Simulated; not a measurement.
Values are calculated unless marked as measured or tabulated.
Ce, 58 electrons, occupied as [Xe] 4f1 5d1 6s2. Code: a radial shooting solver on a logarithmic mesh with Libxc functionals. Model: scalar-relativistic Kohn-Sham, r2SCAN, spin-polarised, spherical densities, finite nucleus; open shells are filled with parallel spins first (spin-orbit coupling, left out, can overturn this in heavy ions); meta-GGA in the generalised Kohn-Sham scheme; Fermi nuclear charge, rms radius 4.8771 fm.

Normalised radial functions P(r) = r R(r), r in bohr:

r	5p up	4f down	6s down
0.001187	0.0009	0.0000	0.0115
0.001888	0.0021	0.0000	0.0167
0.003003	0.0046	0.0000	0.0237
0.004776	0.0102	0.0000	0.0321
0.007595	0.0222	0.0000	0.0400
0.01208	0.0466	0.0000	0.0428
0.01921	0.0905	0.0002	0.0320
0.03056	0.1539	0.0009	-0.0010
0.0486	0.2042	0.0043	-0.0493
0.07729	0.1495	0.0192	-0.0664
0.1229	-0.0874	0.0728	0.0069
0.1955	-0.2989	0.2219	0.0995
0.3109	-0.0240	0.5106	0.0033
0.4945	0.4434	0.8424	-0.1484
0.7865	0.0481	0.9423	0.0484
1.251	-0.7648	0.7177	0.2356
1.989	-0.7449	0.3868	-0.0844
3.164	-0.2470	0.1429	-0.4779
5.032	-0.0286	0.0389	-0.4664
8.003	-0.0008	0.0059	-0.1719
12.73	0.0000	0.0003	-0.0185

5p up: eigenvalue -24.453 eV, 3 radial nodes at r = 0.107, 0.317, 0.807 bohr, <r> = 1.76 bohr, 90 % of the charge inside 2.57 bohr. 4f down (empty): eigenvalue -4.387 eV, 0 radial nodes, <r> = 1.11 bohr, 90 % of the charge inside 1.92 bohr. 6s down: eigenvalue -3.560 eV, 5 radial nodes at r = 0.0302, 0.119, 0.313, 0.733, 1.83 bohr, <r> = 4.58 bohr, 90 % of the charge inside 6.71 bohr.

The run behind this took 0.29 s on one thread (processor not recorded).
